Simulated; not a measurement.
Program: an electronic-structure code.

input.yaml

```yaml
crystal:
  periodic: [false, false, false]
  atoms:
    - { symbol: Ga, position_ang: [0.047488, -0.037617, 0.294991] }
    - { symbol: C, position_ang: [0.039435, 0.285194, 2.268583] }
    - { symbol: H, position_ang: [-0.898578, -0.035277, 2.747615] }
    - { symbol: H, position_ang: [0.880914, -0.212342, 2.774574] }
    - { symbol: H, position_ang: [0.143908, 1.362977, 2.4702] }
    - { symbol: H, position_ang: [1.404537, 0.055666, -0.520586] }
    - { symbol: H, position_ang: [-1.331779, 0.087895, -0.505664] }
    - { symbol: O, position_ang: [-0.121509, -2.291485, 0.430713] }
    - { symbol: H, position_ang: [-0.936815, -2.503595, -0.066168] }
    - { symbol: H, position_ang: [-0.341799, -2.482516, 1.363843] }
basis:
  gaussian: { orbitals: def2-mTZVP }
hamiltonian:
  xc: pbe
neb:
  order_check: false
  images: 7
  f_tol: 0.03
  max_iterations: 8
  spring: 0.1
  final_atoms:
    - { symbol: Ga, position_ang: [-0.052076, -0.5158462, -0.67815645] }
    - { symbol: C, position_ang: [0.02314574, -0.12177648, 2.84302198] }
    - { symbol: H, position_ang: [-0.94730742, -0.03812528, 3.34729502] }
    - { symbol: H, position_ang: [0.83000527, -0.07595689, 3.58503405] }
    - { symbol: H, position_ang: [0.13863018, 0.71787545, 2.14277149] }
    - { symbol: H, position_ang: [1.4251746, 0.0034312, -0.76565994] }
    - { symbol: H, position_ang: [-1.40628649, 0.27111446, -0.86729728] }
    - { symbol: O, position_ang: [-0.14377411, -2.29944338, -0.34558554] }
    - { symbol: H, position_ang: [-1.06020175, -2.6317378, -0.31322094] }
  initial_path: idpp
```

Command:

```bash
$ dft run input.yaml --threads 2 --pin off --max-ram 3072MiB --backend cpu --events-out ev --progress --plain --runs-dir out
```

**Question.** What happens when this is run?

**Answer.** The program refused the input.

```
Error: invalid value for `neb.final_atoms`: lists 9 atoms but crystal.atoms has 10 — the final endpoint must contain the same atoms in the same order
```

Cost: the PBE/def2-mTZVP path search behind this (10 atoms in its input) lasted 0.06 s of wall time on 2 threads of AMD EPYC (Zen 3). The host was shared, so the time is rough. The program was a development build.
